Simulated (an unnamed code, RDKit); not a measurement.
Species: pyrimidine, C$_{4}$H$_{4}$N$_{2}$, charge 0, multiplicity 1. SMILES: c1cncnc1

Atoms: C1, C2, N3, C4, N5, C6, H7, H8, H9, H10. Bonds: C1-C2, C1-C6, C1-H7, C2-N3, C2-H8, N3-C4, C4-N5, C4-H9, N5-C6, C6-H10.

Optimised bond lengths (Å) and angles (degrees) at several levels: MMFF94 with RDKit; UFF with RDKit; r2SCAN/def2-TZVP with the unnamed code; B3LYP-D3(BJ)/def2-TZVP with the unnamed code; wB97X-V/def2-TZVP with the unnamed code.

| coordinate | MMFF94 | UFF | r2SCAN/def2-TZVP | B3LYP-D3(BJ)/def2-TZVP | wB97X-V/def2-TZVP |
|---|---|---|---|---|---|
| C1-C2 | 1.376 | 1.395 | 1.388 | 1.387 | 1.387 |
| C1-H7 | 1.081 | 1.082 | 1.083 | 1.081 | 1.084 |
| C2-N3 | 1.346 | 1.359 | 1.334 | 1.333 | 1.332 |
| C2-H8 | 1.086 | 1.082 | 1.088 | 1.085 | 1.088 |
| N3-C4 | 1.342 | 1.359 | 1.333 | 1.332 | 1.330 |
| C4-N5 | 1.342 | 1.359 | 1.333 | 1.332 | 1.330 |
| N5-C6 | 1.346 | 1.359 | 1.334 | 1.333 | 1.332 |
| C2-C1-C6 | 115.6 | 118.4 | 116.6 | 116.6 | 116.4 |
| C2-C1-H7 | 122.2 | 120.8 | 121.7 | 121.7 | 121.8 |
